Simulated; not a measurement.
Isoelectronic series with 79 electrons, all held in the configuration [Xe] 4f14 5d10 6s1, which need not be the ground one along the series. All-electron calculation, non-relativistic Kohn-Sham, BLYP, spin-polarised, spherical densities, point nucleus; open shells are filled with parallel spins first (spin-orbit coupling, left out, can overturn this in heavy ions). Program: a radial shooting solver on a logarithmic mesh with Libxc functionals. Total energies (hartree) and mean radii <r> (bohr):

ion	E (hartree)	6s up	5d down	5d up	5p down
Au	-17869.9752	3.342	1.576	1.590	1.119
Hg+	-18413.2747	2.839	1.440	1.450	1.083
Tl2+	-18965.5639	2.538	1.339	1.346	1.049
Pb3+	-19526.8035	2.323	1.258	1.264	1.017
Bi4+	-20096.9655	2.157	1.190	1.195	0.9858
Po5+	-20676.0290	2.022	1.133	1.137	0.9565
At6+	-21263.9773	1.908	1.082	1.086	0.9289
Rn7+	-21860.7967	1.811	1.038	1.041	0.9029
Fr8+	-22466.4759	1.727	0.9977	1.000	0.8783
Ra9+	-23081.0052	1.652	0.9616	0.9638	0.8551
Ac10+	-23704.3762	1.585	0.9286	0.9306	0.8332
Th11+	-24336.5818	1.525	0.8983	0.9001	0.8125
Pa12+	-24977.6154	1.470	0.8704	0.8720	0.7928
U13+	-25627.4714	1.420	0.8445	0.8460	0.7742
Np14+	-26286.1447	1.374	0.8204	0.8218	0.7564
Pu15+	-26953.6308	1.331	0.7979	0.7991	0.7396
Am16+	-27629.9255	1.292	0.7768	0.7779	0.7235
Cm17+	-28315.0252	1.255	0.7569	0.7580	0.7081

Time and hardware: 18 timed runs behind this took 0.29 to 0.48 s of wall time each (median 0.43 s), on one thread (processor not recorded).
